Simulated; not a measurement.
Results at the PBE0-D4/def2-TZVP geometry: HOMO–LUMO gap (B3LYP/def2-TZVPP) 3.96 eV; size of the dipole moment (ωB97M-V/def2-TZVPP) 0.01 D; HOMO energy (PBE/def2-TZVPP) -6.23 eV.

Task: Which molecule gave them?
A. `FBOCF`
B. `O=CB(S)Cl`
C. `[AlH2][B]([SiH3])[SiH3]`
D. `OB(S)[SiH2][SiH3]`

Result: C. The others give `O=CB(S)Cl`: 4.27, 2.82, -5.98; `OB(S)[SiH2][SiH3]`: 6.37, 1.15, -6.61; `FBOCF`: 9.12, 2.20, -7.98.

B3LYP here is the variant with VWN-RPA as its local correlation; programs differ in this.

Wall times of runs on species here: PBE0-D4/def2-TZVP vibrational analysis (2 runs), 2.6 to 2.9 min each. They ran on 2 threads of Arm Neoverse N1 or Arm Neoverse V1. Shared hosts; development build.
